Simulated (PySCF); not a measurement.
# Mt⁷²⁺ (meitnerium, charge +72) across methods

[Kr] 4d1, 2D determinant. Computed with PySCF 2.14 in an uncontracted even-tempered set (17 s from 13 bohr⁻², ratio 2.5; 14 p from 17 bohr⁻², ratio 2.5; 8 d from 17 bohr⁻², ratio 2.5; 4 f from 69 bohr⁻², ratio 2.7; 3 g from 100 bohr⁻², ratio 2.7), with scalar relativity by spin-free X2C-1e.

```json
{"method": "PBE", "E (hartree)": "-38924.27", "mean ε 4p α (eV)": "-5915.6", "mean ε 4p β (eV)": "-5910.5", "mean ε 4d α (eV)": "-5327.3", "Σ⟨r²⟩ (bohr²)": "0.8680", "⟨S²⟩": "0.750"}
{"method": "r2SCAN", "E (hartree)": "-38921.73", "mean ε 4p α (eV)": "-5920.9", "mean ε 4p β (eV)": "-5914.9", "mean ε 4d α (eV)": "-5328.6", "Σ⟨r²⟩ (bohr²)": "0.8686", "⟨S²⟩": "0.750"}
{"method": "TPSS", "E (hartree)": "-38922.20", "mean ε 4p α (eV)": "-5917.4", "mean ε 4p β (eV)": "-5911.8", "mean ε 4d α (eV)": "-5327.8", "Σ⟨r²⟩ (bohr²)": "0.8682", "⟨S²⟩": "0.750"}
{"method": "LDA", "E (hartree)": "-38897.76", "mean ε 4p α (eV)": "-5914.9", "mean ε 4p β (eV)": "-5910.2", "mean ε 4d α (eV)": "-5325.8", "Σ⟨r²⟩ (bohr²)": "0.8684", "⟨S²⟩": "0.750"}
{"method": "PBE0", "E (hartree)": "-38922.13", "mean ε 4p α (eV)": "-5929.5", "mean ε 4p β (eV)": "-5922.7", "mean ε 4d α (eV)": "-5338.8", "Σ⟨r²⟩ (bohr²)": "0.8681", "⟨S²⟩": "0.750"}
{"method": "UHF", "E (hartree)": "-38913.58685", "mean ε 4p α (eV)": "-5969.0", "mean ε 4p β (eV)": "-5957.3", "mean ε 4d α (eV)": "-5371.6", "Σ⟨r²⟩ (bohr²)": "0.8686", "⟨S²⟩": "0.750"}
```

Question: Estimate the same row for r2SCANh.

Answer: E (hartree) = -38921.14; mean ε 4p α (eV) = -5925.9; mean ε 4p β (eV) = -5919.3; mean ε 4d α (eV) = -5333.0; Σ⟨r²⟩ (bohr²) = 0.8685; ⟨S²⟩ = 0.750.

Spin-orbit coupling, absent here, splits the open shell strongly.
